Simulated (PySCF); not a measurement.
A series of related molecules.

All values: PBE0/pcSseg-1 (PySCF) at GFN2-xTB geometries, gas phase, one conformer each.

Task: Rank by the highest IAO charge on any atom, lowest value first.
A. `C#CC#C[Si@H](CC#N)[SiH2]N`
B. `[Si@@H](C[SiH3])(C#CC#C)[SiH2]N`
C. `N[SiH2][Si@H](OCC)C#CC#C`
D. `C#CC#C[Si@H]([SiH2]N)N(C)C`

Result: B (+0.619 e), A (+0.637 e), D (+0.748 e), C (+0.862 e).

Task: Rank by HOMO–LUMO gap, lowest first.
A. `C(C#C[Si@@H](C[SiH3])[SiH2]N)#C`
B. `C([Si@H](C#CC#C)[SiH2]N)=O`
C. `C#CC#C[Si@H]([SiH2]N)N(C)C`
D. `C#CC#C[Si@H](N=C)[SiH2]N`
E. `C#CC#C[Si@@H](CCC)[SiH2]N`

Result: C (4.99 eV), B (5.23 eV), D (5.60 eV), E (5.89 eV), A (6.06 eV).

Task: Rank by the highest Hirshfeld charge on any atom, highest value first.
A. `C#CC#C[Si@@H](C#C)[SiH2]N`
B. `C#CC#C[Si@H]([SiH2]N)C1CC1`
C. `C#CC#C[Si@@H](OCC)[SiH2]N`

Result: C (+0.345 e), A (+0.310 e), B (+0.292 e).

All values together:

```tsv
SMILES	change	formula	μ (D)	HOMO (eV)	LUMO (eV)	lowest IAO charge (e)	highest IAO charge (e)	lowest Hirshfeld charge (e)	highest Hirshfeld charge (e)
C#CC#C[SiH2][SiH2]N	parent	C4H7NSi2	1.47	-7.31	-1.27	-0.838 (N)	+0.629 (Si)	-0.318 (N)	+0.290 (Si)
C#CC#C[Si@H]([SiH2]N)N(C)C	H on Si replaced by NMe2	C6H12N2Si2	0.80	-6.37	-1.37	-0.836 (N)	+0.748 (Si)	-0.319 (N)	+0.315 (Si)
C#CC#C[Si@H](CC#N)[SiH2]N	H on Si replaced by CH2CN	C6H8N2Si2	5.14	-7.55	-1.70	-0.839 (N)	+0.637 (Si)	-0.317 (N)	+0.311 (Si)
C#CC#C[Si@@H](C#C)[SiH2]N	H on Si replaced by ethynyl	C6H7NSi2	1.45	-7.35	-1.30	-0.838 (N)	+0.637 (Si)	-0.319 (N)	+0.310 (Si)
C#CC#C[Si@@H](C=O)[SiH2]N	H on Si replaced by CHO	C5H7NOSi2	1.20	-7.07	-1.84	-0.840 (N)	+0.644 (Si)	-0.319 (N)	+0.297 (Si)
C#CC#C[Si@H](N[SiH3])[SiH2]N	H on Si replaced by NHSiH3	C4H10N2Si3	1.02	-7.20	-1.32	-0.929 (N)	+0.754 (Si)	-0.330 (N)	+0.351 (Si)
C#CC#C[Si@@H](OCC)[SiH2]N	H on Si replaced by OC2H5	C6H11NOSi2	1.52	-7.23	-1.41	-0.838 (N)	+0.862 (Si)	-0.319 (N)	+0.345 (Si)
C#CC#C[Si@H](N=C)[SiH2]N	H on Si replaced by N=CH2	C5H8N2Si2	2.24	-7.07	-1.47	-0.837 (N)	+0.745 (Si)	-0.320 (N)	+0.312 (Si)
C#CC#C[Si@@H](C[SiH3])[SiH2]N	H on Si replaced by CH2SiH3	C5H11NSi3	1.24	-7.22	-1.16	-0.838 (N)	+0.619 (Si)	-0.320 (N)	+0.312 (Si)
C#CC#C[Si@H]([SiH2]N)C1CC1	H on Si replaced by cPr	C7H11NSi2	1.17	-7.16	-1.31	-0.840 (N)	+0.623 (Si)	-0.320 (N)	+0.292 (Si)
C#CC#C[Si@@H](CCC)[SiH2]N	H on Si replaced by nPr	C7H13NSi2	0.89	-7.15	-1.25	-0.840 (N)	+0.623 (Si)	-0.320 (N)	+0.292 (Si)
```

Conformers: `[CH:1]#[C:2][C:3]#[C:4][SiH2:5][SiH2:6][NH2:7]` with C4–Si5–Si6–N7 53°, Si5–Si6–N7–H -48° and 173°; `[CH:1]#[C:2][C:3]#[C:4][Si@H:5]([SiH2:6][NH2:7])[N:8]([CH3:9])[CH3:10]` with C4–Si5–Si6–N7 51°, Si5–Si6–N7–H 174° and -47°, C4–Si5–N8–C9 161°; `[CH:1]#[C:2][C:3]#[C:4][Si@H:5]([CH2:6][C:7]#[N:8])[SiH2:9][NH2:10]` with C4–Si5–C6–C7 179°, C4–Si5–Si9–N10 -63°, Si5–Si9–N10–H 50° and -171°; `[CH:1]#[C:2][C:3]#[C:4][Si@@H:5]([C:6]#[CH:7])[SiH2:8][NH2:9]` with C4–Si5–Si8–N9 124°, Si5–Si8–N9–H -52° and 170°; `[CH:1]#[C:2][C:3]#[C:4][Si@@H:5]([CH:6]=[O:7])[SiH2:8][NH2:9]` with C4–Si5–C6–O7 162°, C4–Si5–Si8–N9 -109°, Si5–Si8–N9–H -38° and 180°; `[CH:1]#[C:2][C:3]#[C:4][Si@H:5]([NH:6][SiH3:7])[SiH2:8][NH2:9]` with C4–Si5–N6–Si7 -71°, C4–Si5–Si8–N9 -77°, Si5–Si8–N9–H -49° and 172°; `[CH:1]#[C:2][C:3]#[C:4][Si@@H:5]([O:6][CH2:7][CH3:8])[SiH2:9][NH2:10]` with C4–Si5–O6–C7 -58°, Si5–O6–C7–C8 -170°, C4–Si5–Si9–N10 -160°, Si5–Si9–N10–H 44° and -177°; `[CH:1]#[C:2][C:3]#[C:4][Si@H:5]([N:6]=[CH2:7])[SiH2:8][NH2:9]` with C4–Si5–N6–C7 -16°, C4–Si5–Si8–N9 22°, Si5–Si8–N9–H 179° and -41°; `[CH:1]#[C:2][C:3]#[C:4][Si@@H:5]([CH2:6][SiH3:7])[SiH2:8][NH2:9]` with C4–Si5–C6–Si7 180°, C4–Si5–Si8–N9 159°, Si5–Si8–N9–H 50° and -172°; `[CH:1]#[C:2][C:3]#[C:4][Si@H:5]([SiH2:6][NH2:7])[CH:8]1[CH2:9][CH2:10]1` with C4–Si5–Si6–N7 50°, Si5–Si6–N7–H 173° and -48°, C4–Si5–C8–C9 31°; `[CH:1]#[C:2][C:3]#[C:4][Si@@H:5]([CH2:6][CH2:7][CH3:8])[SiH2:9][NH2:10]` with C4–Si5–C6–C7 -59°, Si5–C6–C7–C8 -178°, C4–Si5–Si9–N10 59°, Si5–Si9–N10–H 174° and -48°.

Task: Give the shifts from the parent, `C#CC#C[SiH2][SiH2]N`.

Result: 
```json
{"SMILES": "C#CC#C[Si@H]([SiH2]N)N(C)C", "change in μ (D)": "-0.67", "change in HOMO (eV)": "+0.94", "change in LUMO (eV)": "-0.10"}
{"SMILES": "C#CC#C[Si@H](CC#N)[SiH2]N", "change in μ (D)": "+3.67", "change in HOMO (eV)": "-0.24", "change in LUMO (eV)": "-0.43"}
{"SMILES": "C#CC#C[Si@@H](C#C)[SiH2]N", "change in μ (D)": "-0.02", "change in HOMO (eV)": "-0.04", "change in LUMO (eV)": "-0.03"}
{"SMILES": "C#CC#C[Si@@H](C=O)[SiH2]N", "change in μ (D)": "-0.27", "change in HOMO (eV)": "+0.24", "change in LUMO (eV)": "-0.57"}
{"SMILES": "C#CC#C[Si@H](N[SiH3])[SiH2]N", "change in μ (D)": "-0.45", "change in HOMO (eV)": "+0.11", "change in LUMO (eV)": "-0.05"}
{"SMILES": "C#CC#C[Si@@H](OCC)[SiH2]N", "change in μ (D)": "+0.05", "change in HOMO (eV)": "+0.08", "change in LUMO (eV)": "-0.14"}
{"SMILES": "C#CC#C[Si@H](N=C)[SiH2]N", "change in μ (D)": "+0.77", "change in HOMO (eV)": "+0.24", "change in LUMO (eV)": "-0.20"}
{"SMILES": "C#CC#C[Si@@H](C[SiH3])[SiH2]N", "change in μ (D)": "-0.23", "change in HOMO (eV)": "+0.09", "change in LUMO (eV)": "+0.11"}
{"SMILES": "C#CC#C[Si@H]([SiH2]N)C1CC1", "change in μ (D)": "-0.30", "change in HOMO (eV)": "+0.15", "change in LUMO (eV)": "-0.04"}
{"SMILES": "C#CC#C[Si@@H](CCC)[SiH2]N", "change in μ (D)": "-0.58", "change in HOMO (eV)": "+0.16", "change in LUMO (eV)": "+0.02"}
```

Cost: 11 timed runs behind this (PBE0/pcSseg-1 NMR shielding; inputs of 14 to 23 atoms) took 18 s to 2.5 min of wall time each (median 93 s), on one thread of various Arm Neoverse processors. The hosts were shared with other jobs.
